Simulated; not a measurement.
Species: Bh2+. Configuration: [Rn] 5f14 6d4 7s1 (the NIST ground configuration). Calculated with a radial shooting solver on a logarithmic mesh with Libxc functionals: Dirac Kohn-Sham, BLYP, spin-unpolarised, spherical densities, finite nucleus; open shells fill j = l - 1/2 first; Fermi nuclear charge, rms radius 5.97 fm (estimated from 0.836 A^(1/3) + 0.57 fm).

X-ray form factor f0, the Fourier transform of the density (f0(0) = 105):

sin(theta)/lambda (1/angstrom),f0 (electrons)
0.05,103.902
0.1,100.893
0.15,96.636
0.2,91.803
0.25,86.853
0.3,82.034
0.4,73.182
0.5,65.574
0.6,59.184
0.8,49.373
1,42.347
1.25,35.916
1.5,30.920
2,23.088

Run time: the run behind this took 0.28 s of wall time on one thread (processor not recorded).
